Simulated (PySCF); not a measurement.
Compound: C6H10F2O.
Atom-mapped SMILES: `[F:1][C@@H:2]1[CH2:3][CH2:4][CH2:5][O:6][CH2:7][C@H:8]1[F:9]` (hydrogens: H10 on C2; H11, H12 on C3; H13, H14 on C4; H15, H16 on C5; H17, H18 on C7; H19 on C8)

Computed with PySCF at CAM-B3LYP/def2-SVPD, non-relativistic, on one gas-phase PBE0-D3(BJ)/def2-SVP geometry that isn't relaxed in the solvent. The solvent is an IEF-PCM continuum (Bondi radii, 1.10 Å for H, scaled by 1.2). Only the electrostatic response of the medium enters.

Gas phase at CAM-B3LYP/def2-SVPD: HOMO -9.26 eV, LUMO 1.17 eV, dipole 3.73 D.

Problem. What does the continuum do to the energy, the frontier levels and the dipole at CAM-B3LYP/def2-SVPD in benzene and chloroform?

Solution. 
```csv
solvent,ε,E(solvent) − E(gas) (kcal/mol),polarisation term (kcal/mol),distortion of the solute (kcal/mol),HOMO (eV),LUMO (eV),dipole (D)
benzene,2.271,-3.27,-3.53,0.26,-9.15,1.38,4.19
chloroform,4.711,-5.25,-5.95,0.70,-9.10,1.47,4.49
```

Polarisation term: ½ Σ q·V over the induced surface charges. Distortion: the rise of the solute's own energy as its density leaves the gas-phase optimum. The atom shares or the degeneracy of the LUMO differ from the gas phase in chloroform, so that column needn't follow one orbital. From benzene to chloroform the lowering changes by a factor 1.61, Onsager's factor (ε − 1)/(2ε + 1) by 1.55 and ε itself by 2.1.

Problem. Which radius a makes the point-dipole formula ΔE = −[(ε − 1)/(2ε + 1)]·μ²/a³ give the value in chloroform, with the gas-phase dipole?

Solution. μ = 1.467 au and |ΔE| = 0.00837 Eh give a = 2.38 Å; the farthest nucleus lies 2.82 Å from the centroid of the nuclei, so such a sphere wouldn't even hold the nuclei. The formula assumes a rigid point dipole at the centre of a sphere.

Problem. How does the static polarisability (CAM-B3LYP/def2-SVPD, frozen core, with the continuum's full static response) change?

Solution. 
```tsv
medium	isotropic (au)	principal values (au)	⟨r²⟩ of the electrons (bohr²)
gas	74.2	66.8, 74.9, 80.9	1175.9
benzene	83.8	76.5, 84.4, 90.7	1175.9
chloroform	90.4	84.1, 90.5, 96.7	1175.9
```

The isotropic value in chloroform is 1.22 times the gas-phase one; no cavity-field correction is applied. ⟨r²⟩ is taken about the centre of nuclear charge.

Rough CPU time on one thread of a shared machine: about 1.6 min. This is the whole response run at CAM-B3LYP/def2-SVPD in chloroform, SCF included.

Time and hardware: 3 timed runs behind this (TDDFT CAM-B3LYP/def2-SVPD; inputs of 19 atoms) took 95 s to 3.2 min of wall time each, on one thread (processor not recorded).
